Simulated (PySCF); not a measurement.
BF2H3O2Si. Atoms are numbered in the order given.

```xyz
9

Si    -0.8549    -0.2648    -0.2228
F     -1.0601    -1.0341     1.2089
F     -1.7261     1.1042    -0.1316
B      1.1342     0.1029    -0.2669
O      1.8807    -0.1989     0.8315
O      1.7214     0.6338    -1.3648
H     -1.4784    -1.1023    -1.2776
H      1.3582    -0.5804     1.5505
H      2.6752     0.7654    -1.2481
```
Charge 0, spin multiplicity 1.

Geometry optimised at B3LYP-D3(BJ)/def2-SVP. This is a generated structure with no PubChem entry under its InChIKey; it may be hypothetical. Other conformers were not sampled.

Computed with PBE/def2-TZVP (PySCF).

ESP charges are fitted to the potential on shells at 1.4 to 2.0 van der Waals radii. Atomic charges (e):

| atom | IAO | Löwdin | meta-Löwdin | ESP fit |
|---|---|---|---|---|
| Si1 | 1.26 | 0.16 | 1.12 | 0.60 |
| F2 | -0.52 | 0.00 | -0.49 | ___ |
| F3 | -0.51 | 0.02 | -0.47 | ___ |
| B4 | 0.20 | -1.01 | 0.19 | ___ |
| O5 | -0.52 | 0.21 | -0.48 | ___ |
| O6 | -0.51 | 0.22 | -0.47 | ___ |
| H7 | -0.15 | -0.03 | -0.11 | -0.09 |
| H8 | 0.38 | 0.21 | 0.36 | 0.41 |
| H9 | 0.36 | 0.21 | 0.35 | 0.46 |

Task: Complete the blanks. (Estimate from the structure and the level; the computed values follow.)

Result: 
- F2, ESP fit: -0.30
- F3, ESP fit: -0.25
- B4, ESP fit: 0.36
- O5, ESP fit: -0.58
- O6, ESP fit: -0.62

Task: Give the Mayer and Wiberg (Löwdin basis) orders of the bonds. (Estimate from the structure and the level; the computed values follow.)

Result: 
```tsv
bond	Mayer	Wiberg
Si1–F2	1.08	1.67
Si1–F3	1.13	1.72
Si1–B4	0.91	1.00
B4–O5	1.36	2.04
B4–O6	1.39	2.07
Si1–H7	0.90	0.91
O5–H8	0.86	0.93
O6–H9	0.86	0.93
```
